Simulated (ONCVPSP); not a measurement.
**Transferability test, ONCV potential for Ga**

ONCVPSP 4.0.1 input, shortened (lines: element, Z, core and valence counts, functional; n l f; lmax; l rc ep ncon nbas qcut; lloc lpopt rc5 dvloc0; l nproj debl; icmod fcfact rcfact), PW91, fully relativistic:

```
  Ga 31.00    5    3  -109134      upf
    1    0    2.00
    2    0    2.00
    2    1    6.00
    3    0    2.00
    3    1    6.00
    3    2   10.00
    4    0    2.00
    4    1    1.00
    2
    0    1.55    0.00    4    9    5.10
    1    2.30    0.00    3    6    3.50
    2    0.65    0.00    4    9   16.60
    4    1    0.45    0.00
    0    3    2.90
    1    2    2.60
    2    3    1.00
    3    3.25    1.55
```

Open shells are filled in proportion to 2j + 1.

Energies are relative to the spin-unpolarised reference configuration 3d10 4s2 4p1; without spin polarisation the order of configurations can differ from experiment. Not all tests gave a result: 1 of 4 tests not solved or not reliable.

| valence configuration | charge | ΔE all-electron (eV) | error AE − PS (meV) |
| --- | --- | --- | --- |
| 3d10 4s2 4p0 | +1 | 5.749 | -0.7 |
| 3d10 4s1 4p0 | +2 | 26.972 | -18 |
| 3d10 4s1 4p1 | +1 | 13.146 | -2.9 |

Note: ghosts flagged at negative energy: s at -155.8 eV, p3/2 at -98.9 eV, d5/2 at -115.8 eV, p1/2 at -94.3 eV, d3/2 at -108.0 eV; GHOST(+) flagged for s at 319.8 eV. A true bound ghost makes a file unfit for plane-wave use.

Time and hardware: the ONCVPSP run behind this took 12 s on one thread (processor not recorded).
